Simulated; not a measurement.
Values are calculated unless marked as measured or tabulated.
Species: the thorium ion Th+. Configuration: [Rn] 6d1 7s1.5 7p0.5 (fractional occupations, a model configuration). Level of theory: scalar-relativistic Kohn-Sham, MS2 meta-GGA, spin-polarised, spherical densities, finite nucleus; open shells are filled with parallel spins first (spin-orbit coupling, left out, can overturn this in heavy ions); meta-GGA in the generalised Kohn-Sham scheme; Fermi nuclear charge, rms radius 5.7848 fm (a radial shooting solver on a logarithmic mesh with Libxc functionals).

Local quantities along the radius. ELF = 1/(1 + alpha^2) is the electron localisation function; alpha = (tau - tau_W)/tau_unif compares the Pauli kinetic energy density with that of the uniform gas (summed over spins); -r V(r) is the screened charge that the Kohn-Sham potential of spin up presents (atomic units). tau is taken from the large components.

r (bohr)	ELF	alpha	-r V(r)
0.0006567	1.000	0.01857	89.64
0.0009116	1.000	0.02060	89.47
0.001255	0.999	0.02362	89.26
0.001743	0.999	0.02849	88.95
0.0024	0.999	0.03631	88.54
0.003332	0.997	0.05045	87.97
0.004625	0.994	0.07792	87.20
0.006369	0.982	0.1354	86.21
0.008842	0.928	0.2777	84.89
0.01218	0.720	0.6237	82.76
0.0169	0.392	1.245	80.60
0.02328	0.371	1.301	77.67
0.03231	0.636	0.7563	74.09
0.0445	0.740	0.5926	69.64
0.06177	0.496	1.008	64.01
0.08507	0.377	1.285	57.77
0.1181	0.679	0.6872	50.80
0.1626	0.557	0.8912	42.94
0.2258	0.334	1.413	34.93
0.3134	0.707	0.6444	27.32
0.4316	0.526	0.9484	20.25
0.5991	0.376	1.289	14.66
0.8251	0.658	0.7206	10.43
1.145	0.373	1.295	7.009
1.577	0.545	0.9139	4.814
2.19	0.526	0.9492	3.338
3.015	0.243	1.765	2.448
4.186	0.460	1.083	2.002
5.765	0.348	1.368	1.617
8.002	0.039	4.972	1.375
11.02	0.001	34.48	1.158

On this mesh the ELF has minima near r = 0.020, 0.072, 0.19, 0.51, 1.1, 3.0 bohr, which separate the shells, and maxima near 0.044 (0.74), 0.14 (0.70), 0.31 (0.71), 0.83 (0.66), 1.9 (0.65), 4.9 (0.49).

Time and hardware: the calculation behind this took 0.45 s of wall time on one thread of Intel Xeon Platinum 8259CL. The host was shared with other jobs.
